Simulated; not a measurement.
Reaction (ligand exchange at a Zn–O bond): `C[O][ZnH]` + `O[SiH2]F` → `F[SiH2][O][ZnH]` + CH₃OH

Computed with an electronic-structure code on PBE0-D4/def2-TZVP structures; ΔE is electronic, products minus reactants. CCSD(T)/CBS is the MP2 limit (def2-TZVPP, def2-QZVPP) plus CCSD(T) − MP2 in def2-TZVPP, frozen cores. This one scheme is used for every species. Functionals use def2-TZVPP. HSE06 is defined as in plane-wave codes. Scalar relativity is left out up to krypton. One conformer a species, not always the lowest.

```json
{"level": "LDA (SPW92)", "ΔE (kJ/mol)": "-32.2", "difference from CCSD(T)/CBS": "12.0"}
{"level": "PBE-D4", "ΔE (kJ/mol)": "-34.9", "difference from CCSD(T)/CBS": "9.3"}
{"level": "HSE06-D4", "ΔE (kJ/mol)": "-41.0", "difference from CCSD(T)/CBS": "3.2"}
{"level": "BHLYP-D4", "ΔE (kJ/mol)": "-46.9", "difference from CCSD(T)/CBS": "-2.7"}
{"level": "PBE-QIDH", "ΔE (kJ/mol)": "-44.0", "difference from CCSD(T)/CBS": "0.2"}
{"level": "PBE", "ΔE (kJ/mol)": "-34.3", "difference from CCSD(T)/CBS": "9.9"}
{"level": "r2SCANh", "ΔE (kJ/mol)": "-40.5", "difference from CCSD(T)/CBS": "3.7"}
{"level": "r2SCAN0", "ΔE (kJ/mol)": "-42.9", "difference from CCSD(T)/CBS": "1.3"}
{"level": "HSE06", "ΔE (kJ/mol)": "-40.3", "difference from CCSD(T)/CBS": "3.9"}
{"level": "HF/def2-SVP", "ΔE (kJ/mol)": "-58.4", "difference from CCSD(T)/CBS": "-14.2"}
{"level": "CCSD/def2-SVP", "ΔE (kJ/mol)": "-52.9", "difference from CCSD(T)/CBS": "-8.7"}
{"level": "MP2/def2-TZVPP", "ΔE (kJ/mol)": "-43.3", "difference from CCSD(T)/CBS": "0.9"}
{"level": "SCS-MP2/def2-TZVPP", "ΔE (kJ/mol)": "-45.0", "difference from CCSD(T)/CBS": "-0.8"}
{"level": "CCSD/def2-TZVPP", "ΔE (kJ/mol)": "-46.2", "difference from CCSD(T)/CBS": "-2.0"}
{"level": "HF/def2-QZVPP", "ΔE (kJ/mol)": "-53.1", "difference from CCSD(T)/CBS": "-8.9"}
{"level": "HF/CBS(def2)", "ΔE (kJ/mol)": "-53.2", "difference from CCSD(T)/CBS": "-9.0"}
{"level": "CCSD(T)/CBS", "ΔE (kJ/mol)": "-44.2", "difference from CCSD(T)/CBS": "0"}
```

Largest T1 diagnostic among the species: 0.017.

In def2-TZVPP, CCSD(T) changes the Hartree–Fock value by +7.9 kJ/mol (the triples alone add +1.6 kJ/mol) and MP2 by +9.2 kJ/mol. From BLYP to BHLYP (50 % exact exchange), in def2-TZVPP and without D4, ΔE moves by −10.8 kJ/mol. At CCSD(T), def2-SVP lies −7.6 kJ/mol from the extrapolated value and def2-TZVPP −0.4 kJ/mol.

Wall times of runs on species here (6 to 7 atoms): CCSD(T)/def2-SVP single point (2 runs), 0.55 to 0.85 s each; HSE06-D4/def2-TZVPP single point, 1.7 s; BHLYP-D4/def2-TZVPP single point (4 runs), 1.3 to 3 s each; MP2/def2-QZVPP single point, 7.5 s; PBE0-D4/def2-TZVP relaxation (4 runs), 6 to 41 s each; CCSD(T)/def2-QZVPP single point, 87 s. They ran on 2 threads of AMD EPYC 7R13 or AMD EPYC 9B14 (where recorded). Some hosts were shared with other jobs. The program was a development build.
